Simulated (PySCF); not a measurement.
Level of theory: PBE-D3(BJ)/def2-TZVP // B3LYP-D3(BJ)/def2-SVP (PySCF). Gas-phase values, no solvent. One relaxed conformer stands for a flexible species; it need not be the lowest. Delta-SCF ions had no search for a lower state. Excitations are Tamm–Dancoff values on a coarser integration grid. The basis has no diffuse functions, so Rydberg states are missing or too high.

Reference species (SMILES): `BC1(B)CCCCC1` (neutral, multiplicity 1).

- vertical ionisation energy (Delta-SCF) = 9.34 eV
- S1 excitation (TDA) = 3.66 eV

Changed species: `[C@H]1(B)CC[C@@H](CC1)B`.

Question: Predict the effect on the vertical ionisation energy (Delta-SCF) and S1 excitation (TDA).

Answer: the vertical ionisation energy (Delta-SCF) is nearly the same; the S1 excitation (TDA) rises by 1.06 eV, to 4.72 eV.
